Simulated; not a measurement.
Reaction (formal exchange of groups at a B–S bond): `BSC=C` + `C=C[SiH3]` → `B/C=C/[SiH3]` + `C=CS`

Calculated with an electronic-structure code (gas phase, PBE0-D4/def2-TZVP geometries, no zero-point term in ΔE). CCSD(T)/CBS is the MP2 limit (def2-TZVPP, def2-QZVPP) plus CCSD(T) − MP2 in def2-TZVPP, frozen cores. This one scheme is used for every species. Functionals use def2-TZVPP. Each species was taken in one conformer, which may not be the lowest.

```csv
level,ΔE (eV)
r2SCAN,0.94
MP2/def2-QZVPP,0.94
```

Task: What does CCSD(T)/CBS give? (Best estimate.)

Result: Computed: +0.92 eV. The listed levels differ from it by 0.02, 0.02 eV.

Largest T1 diagnostic among the species: 0.014.

At CCSD(T), def2-SVP lies +0.04 eV from the extrapolated value and def2-TZVPP +0.00 eV. In def2-TZVPP, CCSD(T) changes the Hartree–Fock value by +0.12 eV (the triples alone add +0.03 eV) and MP2 changes it by +0.15 eV.

CCSD(T)/CBS has its own doubt, a few kJ/mol and more with outer-core shells, so smaller differences from it don't rank the levels.

Wall-clock time of a run on species here: CCSD(T)/def2-QZVPP single point, 5.6 min. It ran on 4 threads of Intel Xeon Platinum 8488C. Shared host; development build.
